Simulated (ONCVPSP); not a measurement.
## LDA (Perdew-Wang 92) ONCV dataset for Am, scalar-relativistic all-electron reference.

```json
{
 "Element": "Am",
 "Generator": "ONCVPSP 4.0.1",
 "Type": "optimised norm-conserving Vanderbilt (ONCV)",
 "Functional": "LDA (Perdew-Wang 92)",
 "Relativity": "scalar-relativistic",
 "Frozen core": "[Xe] 4f14 5d10",
 "Valence charge": "17",
 "Reference configuration": "5f7 6s2 6p6 (charge +2)",
 "Partial waves": "6s: rc 2.45 bohr, ncon 3, nbas 6, qcut 5.1 1/bohr, 2 projectors, debl 2 Ha; 6p: rc 2.10 bohr, ncon 5, nbas 10, qcut 7 1/bohr, 3 projectors, debl 3.7 Ha; d scattering state at 0.05 Ha: rc 1.85 bohr, ncon 4, nbas 8, qcut 5.2 1/bohr, 2 projectors, debl 0.9 Ha; 5f: rc 1.20 bohr, ncon 4, nbas 7, qcut 9.1 1/bohr, 2 projectors, debl 1.9 Ha",
 "Local potential": "polynomial inside 0.85 bohr (lpopt 5, dvloc0 -1 Ha)",
 "Core correction": "polynomial model core, fcfact 0.45"
}
```

In the s channel the program set the typed energies aside and used -2.383, 0.050 Ha.

All-electron outer shells of the reference configuration (LDA (PZ), scalar-relativistic, ld1.x):

```tsv
shell	level (eV)	outermost node (bohr)	outermost maximum (bohr)
6p	-36.73	0.83	1.52
5f	-16.29	0.41	0.96
```

Results:

```
Cutoffs needed             : 126 Ha and 146 Ha (the cutoffs (Ha) at which the residual kinetic energy of the hardest occupied pseudo-wave falls to 1 and 0.1 mHa per electron)
Ghost test                 : ghosts flagged at negative energy: s at -549.5 eV, p at -264.8 eV, d at -75.9 eV (a further GHOST(-) flag falls on a real empty level of the atom); GHOST(+) flagged for s at 34.9 eV; a true bound ghost makes a file unfit for plane-wave use
Configuration tests        : 1 of 4 tests not solved or not reliable
rms error of d²Exc/dni dnj : 7.76 mHa without and 1.63 mHa with the model core
```

Generation and tests took about 7.8 s on one core of a shared server CPU.
